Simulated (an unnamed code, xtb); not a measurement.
Relative energy of two structures of C2H9AlB2

Structure I is `B[CH2][AlH][CH2]B`, a singlet and structure II is a singlet given by its coordinates. Both are isolated molecules in the gas phase, relaxed with r2SCAN-D4/def2-SVP; the shapes shown needn't be the lowest conformers.

I (Å):

```xyz
14

C    -0.4913   -1.1759   -1.9219
C     1.8328    1.3116   -1.9363
Al    1.1697   -0.3942   -1.1848
B    -1.5844   -0.4239   -1.1841
B     2.5835    0.8713   -3.1802
H    -1.9752    0.6518   -1.5863
H    -2.0131   -0.8294   -0.1248
H    -0.3841   -2.2505   -1.6961
H    -0.3753   -0.9412   -2.9954
H     1.9540   -1.1201   -0.0153
H     0.8824    1.8499   -2.1038
H     2.4336    1.7326   -1.1123
H     1.9969    0.6970   -4.2277
H     3.7604    0.5838   -3.1282
```

II (Å):

```xyz
14

C    -0.3198    2.0993   -1.4113
C     0.7679   -1.1701    0.0316
Al    0.2878    0.6972   -0.2127
B    -1.1003    2.3565   -0.0432
B    -0.1857    2.0491    1.3519
H    -0.3733    3.2243    0.8244
H    -2.2826    2.5893    0.0506
H     0.4964    2.8128   -1.6111
H    -0.9174    1.9638   -2.3215
H    -0.4316    2.0537    2.5283
H     1.0510    1.8088    1.1016
H     1.6319   -1.4603   -0.5884
H    -0.0729   -1.8197   -0.2682
H     1.0067   -1.4015    1.0819
```

Close contacts (Å): C1–Al3 1.94, C1–B4 1.60, C2–Al3 1.94, Al3–B4 2.17, Al3–B5 2.12, B4–B5 1.70, C1–H8 1.10, C1–H9 1.10, C2–H12 1.10, C2–H13 1.10, C2–H14 1.10, Al3–H11 1.88, B4–H6 1.43, B4–H7 1.21, B5–H6 1.30, B5–H10 1.20, B5–H11 1.28.

Q: Estimate which is lower in electronic energy at CCSD(T)/def2-SVP + ΔMP2/def2-TZVPP, and by roughly how much.

A: The CCSD(T)/def2-SVP + ΔMP2/def2-TZVPP calculation puts structure II lower, by 8.3 kcal/mol.

The same difference at several levels:

```csv
level,geometry,E(II) − E(I) (kcal/mol),departure from the last row (kcal/mol),"job, with rough time for the two"
r2SCAN-D4/def2-SVP,r2SCAN-D4/def2-SVP,−14.3,−6.0,"optimisation, 2.7 min"
HF/def2-SVP,r2SCAN-D4/def2-SVP,+10.8,+19.1,part of the CCSD(T) run
MP2/def2-SVP,r2SCAN-D4/def2-SVP,−8.8,−0.5,part of the CCSD(T) run
CCSD(T)/def2-SVP,r2SCAN-D4/def2-SVP,−7.5,+0.7,single point
CCSD(T)/def2-SVP + ΔMP2/def2-TZVPP,r2SCAN-D4/def2-SVP,−8.3,,"single point, 44 s"
```

HF/def2-SVP puts the two in the other order. The largest departure from CCSD(T)/def2-SVP + ΔMP2/def2-TZVPP is that of HF/def2-SVP, 19.1 kcal/mol. Levels run at GFN2-xTB geometries aren't shown. The last row adds to CCSD(T) the change of the MP2 difference between the two basis sets, here −0.7 kcal/mol.

With thermal terms from frequencies at re-optimised GFN2-xTB minima (ideal gas, soft modes damped towards free rotors, one conformer each, 298.15 K, 1 atm): the zero-point term adds −0.1 kcal/mol; ΔH is −8.2 and ΔG −8.9 kcal/mol.

The correlated steps freeze 9 core orbitals. Codes used: unnamed code, xtb 6.7.1; the last row on 2 threads of Intel(R) Xeon(R) Platinum 8488C (Sapphire Rapids) on a shared host.

Wall time of the runs with 14 atoms in the input: unnamed code (10 runs), 0.18 s to 1.9 min each. They ran on 2 threads of Intel Xeon Platinum 8488C (Sapphire Rapids). The times give a sense of scale. The machines were shared, so the times are rough. The unnamed code was a development build.
